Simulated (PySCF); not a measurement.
C8H12F2O.
SMILES with atom numbers: `[F:1][CH:2]([F:3])[O:4][C@@H:5]1[CH2:6][CH:7]=[CH:8][CH2:9][CH2:10][CH2:11]1` (hydrogens: H12 on C2; H13 on C5; H14, H15 on C6; H16 on C7; H17 on C8; H18, H19 on C9; H20, H21 on C10; H22, H23 on C11)

A GFN2-xTB structure was refined with PySCF, PBE0-D3(BJ)/def2-SVP geometry optimisation, gas phase. Its GFN2-xTB values:

```tsv
coordinate	GFN2-xTB
F1–C2	1.367 Å
C2–F3	1.344 Å
C2–O4	1.336 Å
O4–C5	1.440 Å
C5–C6	1.532 Å
C6–H14	1.090 Å
C6–H15	1.092 Å
C7=C8	1.323 Å
C7–H16	1.080 Å
C8–H17	1.081 Å
C9–H18	1.094 Å
C9–H19	1.091 Å
C10–H20	1.092 Å
C10–H21	1.092 Å
C11–H22	1.092 Å
C11–H23	1.093 Å
F1–C2–F3	105.1°
C5–C6–C7	112.0°
C5–C11–C10	113.8°
C6–C5–C11	113.3°
C6–C7–C8	123.8°
C7–C8–C9	124.1°
C8–C9–C10	112.9°
C9–C10–C11	113.8°
F1–C2–O4–C5	-89°
C2–O4–C5–C6	-156°
O4–C5–C6–C7	159°
C7–C8–C9–C10	-62°
```

**Question.** How do these coordinates change at the PBE0-D3(BJ)/def2-SVP level?

**Answer.** 
| coordinate | PBE0-D3(BJ)/def2-SVP (Å or °) | change |
| --- | --- | --- |
| C7–H16 | 1.095 | +0.015 |
| C8–H17 | 1.095 | +0.014 |
| C7=C8 | 1.337 | +0.014 |
| C6–H15 | 1.106 | +0.014 |
| C9–H18 | 1.107 | +0.013 |
| C11–H22 | 1.104 | +0.012 |
| C10–H21 | 1.104 | +0.012 |
| O4–C5 | 1.429 | -0.011 |
| C2–F3 | 1.334 | -0.010 |
| C10–H20 | 1.102 | +0.010 |
| C9–H19 | 1.100 | +0.009 |
| C6–H14 | 1.099 | +0.009 |
| C2–O4 | 1.345 | +0.009 |
| F1–C2 | 1.358 | -0.009 |
| C5–C6 | 1.524 | -0.008 |
| C11–H23 | 1.100 | +0.007 |
| C5–C6–C7 | 114.9 | +2.9 |
| C8–C9–C10 | 115.0 | +2.1 |
| C5–C11–C10 | 115.8 | +2.0 |
| C6–C7–C8 | 125.8 | +2.0 |
| F1–C2–F3 | 107.0 | +1.9 |
| C9–C10–C11 | 115.5 | +1.7 |
| C6–C5–C11 | 114.8 | +1.5 |
| C7–C8–C9 | 125.6 | +1.5 |
| C2–O4–C5–C6 | -148 | +8 |
| F1–C2–O4–C5 | -81 | +8 |
| C7–C8–C9–C10 | -55 | +7 |
| O4–C5–C6–C7 | 166 | +7 |

The energy falls by 8.3 kJ/mol over 16 energy and gradient evaluations, the largest force component goes from 0.0155 to 2.2e-04 Eh/bohr, and the atoms move by 0.124 Å rms after alignment. Among the bonds, C7=C8, C6–H15, C7–H16 and C8–H17 change most and about equally (+0.014 to +0.015 Å). Bonds longer at the end by more than 0.005 Å: 13 of 23; shorter: 5. Rotational constants go from 2420, 583.8, 494.3 to 2410, 582.9, 492.0 MHz.

The run used 214 basis functions and 106 SCF cycles in all. Hardware: Intel Xeon Platinum 8488C, one thread, no GPU (shared host). Cost: 11 min wall, 0.98 GiB resident at most.

No frequency check. One conformer, not necessarily the lowest.
